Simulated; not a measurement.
Two isomers of CH8GaNSi: A = `CN[SiH2][GaH2]`, B = `C[N]([SiH3])[GaH2]`.

Isolated molecules relaxed with PBE0-D4/def2-TZVP; ΔE leaves out vibrations. CCSD(T)/CBS is the MP2 limit (def2-TZVPP, def2-QZVPP) plus CCSD(T) − MP2 in def2-TZVPP, frozen cores. Functionals use def2-TZVPP. B3LYP here is the variant with VWN-RPA as its local correlation; programs differ in this. For Ga outer-core shells are correlated without core-valence functions, which leaves a few kJ/mol of doubt a bond. Scalar relativity is left out up to krypton. One conformer a species, not always the lowest.

(1) Which is lower in electronic energy at CCSD(T)/CBS, and by how much? (Estimate.)

(2) Give E(B) − E(A) in kcal/mol with B2PLYP, B3LYP, MP2/def2-TZVPP, LDA (SPW92), CCSD(T)/def2-TZVPP, ωB97M-V, BLYP-D4. (Best estimate.)

(3) Does the order hold for the free energy at 298.15 K (harmonic terms from PBE0-D4)? (An estimate is asked.)

Largest T1 diagnostic: 0.014.

Results:

(1) Computed: B, by 13.7 kcal/mol.

(2) Computed: B2PLYP -13.0, B3LYP -10.5, MP2/def2-TZVPP -16.2, LDA (SPW92) -11.0, CCSD(T)/def2-TZVPP -14.2, ωB97M-V -12.0, BLYP-D4 -12.2. None reverses the order clearly.

(3) Computed: Yes: G(B) − G(A) = -13.8 kcal/mol, for one conformer each.

Leaving LDA and LC-ωPBE aside and taking each functional with its dispersion term where it has one, the values, not all of them listed here, spread over 3.5 kcal/mol, from B2PLYP to PBE-D4. LDA lies −2.4 kcal/mol from PBE without D4. The D4 term adds −1.4 kcal/mol with B3LYP and −0.7 kcal/mol with PBE0; it sums over pairs of atoms, weighted by their polarisabilities, and B3LYP, whose exchange is more repulsive, gets the larger term.

Wall times of runs on species here (12 atoms): BLYP-D4/def2-TZVPP single point (2 runs), 2.3 to 3 s each on 2 to 4 threads; PBE0-D4/def2-TZVP vibrational analysis (2 runs), 1.7 to 2.7 min each on 2 to 4 threads, plus one NVIDIA H100 GPU for one of the runs. They ran on AMD EPYC 7R13 or Arm Neoverse V2. The hosts and some GPUs were shared with other jobs. The program was a development build.
